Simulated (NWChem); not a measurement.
System meant: C2H10Al2O6; SMILES of its parts C[O][Al]([OH])[OH].C[O][Al]([OH])[OH]

Input file for NWChem:

```
start job
memory heap 200 mb stack 900 mb global 1100 mb
geometry units angstroms noautoz
  Al     0.023110    -1.399788     0.094300
  Al    -0.023110     1.399788    -0.094300
  O      1.167034    -0.002432    -0.276809
  C      2.572770     0.021669    -0.117013
  H      2.886190    -0.814267     0.526309
  H      3.070316    -0.062101    -1.095485
  H      2.874705     0.966834     0.359671
  O      0.571048    -2.110394     1.551091
  H      0.490287    -3.052016     1.707735
  O     -0.455910    -2.471437    -1.149607
  H     -0.716301    -2.217193    -2.034931
  O     -1.167034     0.002432     0.276809
  C     -2.572770    -0.021669     0.117013
  H     -2.886190     0.814267    -0.526309
  H     -2.874705    -0.966834    -0.359671
  H     -3.070316     0.062101     1.095485
  O      0.455910     2.471437     1.149607
  H      0.716301     2.217193     2.034931
  O     -0.571048     2.110394    -1.551091
  H     -0.490287     3.052016    -1.707735
end
basis spherical
  * library def2-svp
end
dft
  xc b3lyp
  iterations 4
  semidirect filesize 400000000
  mulliken
end
task dft energy
```

End of the output:

```
    Atom       Charge   Shell Charges
 -----------   ------   -------------------------------------------------------
    1 Al  13    12.66   2.00  1.92  0.42  0.15  5.81  0.96  0.59  0.81
    2 Al  13    12.66   2.00  1.92  0.42  0.15  5.81  0.96  0.59  0.81
    3 O    8     8.18   1.97  0.88  0.56  2.78  1.97  0.01
    4 C    6     5.90   1.96  0.57  0.30  1.83  1.11  0.12
    5 H    1     0.97   0.65  0.26  0.06
    6 H    1     0.98   0.65  0.26  0.06
    7 H    1     0.98   0.65  0.27  0.06
    8 O    8     8.25   1.97  0.86  0.60  2.72  2.08  0.01
    9 H    1     0.92   0.56  0.17  0.19
   10 O    8     8.24   1.97  0.86  0.60  2.73  2.08  0.01
   11 H    1     0.92   0.56  0.17  0.19
   12 O    8     8.18   1.97  0.88  0.56  2.78  1.97  0.01
   13 C    6     5.90   1.96  0.57  0.30  1.83  1.11  0.12
   14 H    1     0.97   0.65  0.26  0.06
   15 H    1     0.98   0.65  0.27  0.06
   16 H    1     0.98   0.65  0.26  0.06
   17 O    8     8.24   1.97  0.86  0.60  2.73  2.08  0.01
   18 H    1     0.92   0.56  0.17  0.19
   19 O    8     8.25   1.97  0.86  0.60  2.72  2.08  0.01
   20 H    1     0.92   0.56  0.17  0.19

 center of mass
 --------------
 x =   0.00000000 y =   0.00000000 z =  -0.00000000

 moments of inertia (a.u.)
 ------------------
        2174.939795205923           0.000000000002           0.000000000000
           0.000000000002        1470.860527453826           0.000000000003
           0.000000000000           0.000000000003        2703.543233746128

     Multipole analysis of the density
     ---------------------------------

     L   x y z        total         alpha         beta         nuclear
     -   - - -        -----         -----         ----         -------
     0   0 0 0     -0.000000    -48.000000    -48.000000     96.000000

     1   1 0 0      0.000000      0.000000      0.000000      0.000000
     1   0 1 0      0.000000      0.000000      0.000000     -0.000000
     1   0 0 1      0.000000      0.000000      0.000000      0.000000

     2   2 0 0    -44.509801   -319.318184   -319.318184    594.126566
     2   1 1 0     -0.037675      0.107536      0.107536     -0.252747
     2   1 0 1     -2.207410      3.084014      3.084014     -8.375438
     2   0 2 0    -54.843225   -478.172784   -478.172784    901.502343
     2   0 1 1     -1.149875     -0.144828     -0.144828     -0.860218
     2   0 0 2    -50.853072   -158.806061   -158.806061    266.759051

 ------------------------------------------------------------------------
 dft energy failed                                                                                  0
 ------------------------------------------------------------------------
 ------------------------------------------------------------------------
  current input line :
    34: task dft energy
 ------------------------------------------------------------------------
 ------------------------------------------------------------------------
 This type of error is most commonly associated with calculations not reaching convergence criteria
 ------------------------------------------------------------------------
 For more information see the NWChem manual at https://nwchemgit.github.io

0:dft energy failed:Received an Error in Communication
```

Problem. What is wrong, and how is it mended?

Solution. Convergence was not reached. Cause: the SCF was allowed too few iterations. This input runs:
```
start job
memory heap 200 mb stack 900 mb global 1100 mb
geometry units angstroms noautoz
  Al     0.023110    -1.399788     0.094300
  Al    -0.023110     1.399788    -0.094300
  O      1.167034    -0.002432    -0.276809
  C      2.572770     0.021669    -0.117013
  H      2.886190    -0.814267     0.526309
  H      3.070316    -0.062101    -1.095485
  H      2.874705     0.966834     0.359671
  O      0.571048    -2.110394     1.551091
  H      0.490287    -3.052016     1.707735
  O     -0.455910    -2.471437    -1.149607
  H     -0.716301    -2.217193    -2.034931
  O     -1.167034     0.002432     0.276809
  C     -2.572770    -0.021669     0.117013
  H     -2.886190     0.814267    -0.526309
  H     -2.874705    -0.966834    -0.359671
  H     -3.070316     0.062101     1.095485
  O      0.455910     2.471437     1.149607
  H      0.716301     2.217193     2.034931
  O     -0.571048     2.110394    -1.551091
  H     -0.490287     3.052016    -1.707735
end
basis spherical
  Al library def2-svp
  O library def2-svp
  C library def2-svp
  H library def2-svp
end
dft
  xc b3lyp
  iterations 150
  semidirect filesize 400000000
  mulliken
end
task dft energy
```
It converges to -1018.31915 Ha (B3LYP/def2-SVP).
